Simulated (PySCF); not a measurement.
Be(Br)(iPr) (C3H7BeBr), SMILES C[CH]([Be][Br])C.

The structure is a stationary point at PBE0-D3(BJ)/def2-SVP. Other conformers were not sampled.

Two levels are set side by side: TDA-PBE/def2-SVPD (PySCF) and TDA-PBE0/def2-SVPD (PySCF). Vertical, same geometry. The lowest singlet is HOMO→LUMO 98 % with PBE and HOMO→LUMO 98 % with the other functional; states are paired by order. Differences are taken from unrounded values.

```json
[
 {"quantity": "lowest singlet excitation (eV)", "TDA-PBE": "5.50"},
 {"quantity": "lowest triplet excitation (TDA) (eV)", "TDA-PBE": "4.93"},
 {"quantity": "first bright state (f over 0.05) (eV)", "TDA-PBE": "6.89"},
 {"quantity": "its oscillator strength", "TDA-PBE": "0.06"}
]
```

Problem. These are the TDA-PBE values. What does TDA-PBE0 give? (Estimate from the structure and the level; the computed values follow.)

Solution. 
```csv
quantity,TDA-PBE0,TDA-PBE minus TDA-PBE0
lowest singlet excitation (eV),6.08,-0.57
lowest triplet excitation (TDA) (eV),5.43,-0.50
first bright state (f over 0.05) (eV),7.48,-0.60
its oscillator strength,0.09,-0.03
```

A lower first singlet is the usual sign of a functional without exact exchange. Differences between two approximate levels are no errors against the true value.

Rough cost on one machine, each run with all the roots and properties that it gave: TDA-PBE0 against TDA-PBE about 3 times.
